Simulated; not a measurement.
Reactions of `BCCO`.

Gas-phase electronic energies from the program, PBE0-D4/def2-TZVP geometries. CCSD(T)/CBS is the MP2 limit (def2-TZVPP, def2-QZVPP) plus CCSD(T) − MP2 in def2-TZVPP, frozen cores. This one scheme is used for every species. For Ga outer-core shells are correlated without core-valence functions, which leaves a few kJ/mol of doubt a bond. Scalar relativity is left out up to krypton. One conformer a species, not always the lowest. Close contacts that the SMILES don't draw, and that count in the energies: B···O 1.72 Å in `BOC(B)O`.

**Question.** Order these by ΔE at CCSD(T)/CBS, lowest first. (Best estimate.)
A. `BCCO` + H₂O → `OCCO` + BH₃
B. `BCCO` + `CCC(C)F` → `BC(C)F` + `CCCCO`
C. `BCCO` + `CC1(F)C=C1` → `BC1(F)C=C1` + `CCCO`
D. `BCCO` + `BOC(O)O` → `BOC(B)O` + `OCCO`
E. `BCCO` + `N[SiH](F)[SiH2]O` → `B[SiH2][SiH](N)F` + `OCCO`
F. `BCCO` + `CBNC` → `BN(C)BC` + `CCO`
G. `BCCO` + NH₃ → `BCCN` + H₂O
H. `BCCO` + `C[S][Ga]([Cl])[Cl]` → `CBCCO` + `[SH][Ga]([Cl])[Cl]`

**Answer.** F (-24.7 kcal/mol), H (-15.2 kcal/mol), G (-2.5 kcal/mol), C (0.0 kcal/mol), B (+6.4 kcal/mol), D (+19.1 kcal/mol), A (+21.4 kcal/mol), E (+40.7 kcal/mol).

Largest T1 diagnostic: 0.014, for `BOC(B)O`.

Wall times of runs on species here (3 to 15 atoms): PBE0-D4/def2-TZVPP single point (22 runs), 0.2 to 5.5 s each; PBE0-D4/def2-TZVP vibrational analysis (19 runs), 0.8 s to 4.3 min each. They ran on 2 to 4 threads of various AMD EPYC, Arm Neoverse and Intel Xeon processors (where recorded). Some hosts were shared, so the times are rough. The program was a development build.
